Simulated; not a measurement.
PBE against PBE0 for [TiO]+. Each level is taken at its own relaxed geometries (where no basis is named, def2-TZVP; DFT functionals carry a dispersion term only where D3 is named; B3LYP without a tag has the VWN-RPA local term).

The structure compared is the lowest at PBE0 among those that both levels reach and that pass the checks made (modes over 15 cm⁻¹, clear bonding, no singlet with degenerate open orbitals and, where defined, T1 under 0.022 for singlets or 0.03 for open shells and <S²> within 0.1 of the pure value). Its geometry at PBE0:

```xyz
2

Ti    -0.0097     0.0010    -0.7787
O      0.0097    -0.0010     0.7787
```
Charge +1, spin multiplicity 2.

```json
[
 {"quantity": "mean O–Ti bond of the doublet (Å)", "B3LYP/6-31G*": "1.565", "PBE": "1.579", "r2SCAN": "1.572", "B3LYP (VWN5)": "1.571", "PBE0": "1.558", "PBE − PBE0": "+0.022"},
 {"quantity": "highest mode of the doublet (cm⁻¹)", "B3LYP/6-31G*": "1157", "PBE": "1093", "r2SCAN": "1122", "B3LYP (VWN5)": "1126", "PBE0": "1156", "PBE − PBE0": "-63"}
]
```

Open shells are unrestricted. Multiplicity 4 is left out (unconverged or unlike at the two levels, or too high above the lowest end found). The multiplicity alone is fixed; the levels may sit in different spatial states. CCSD(T) was run as well and its T1 diagnostic is 0.035 or more at all its ends: a warning sign that the checks above can't see in DFT.

PBE0 is itself an approximate functional, so these are differences between two approximations. Differences are taken before rounding.
Like structures have the same bonds, angles within 12° and torsions within 30°; open shells and d-metal species must also agree within 0.045 Å and 12 % in the top mode, and such a diatomic may not be both longer by over 0.015 Å and stiffer by over 3 % at one level, to screen out the grossest mismatches of electronic state.
Bonds are judged by distance (1.2 times the sum of covalent radii, 1.32 for bridging hydrogen, 1.5 where pieces are held stiffly; atoms across a flat four-ring of two O, N, S or halogen bridges, and doubly bridged s-block atoms, are not joined).
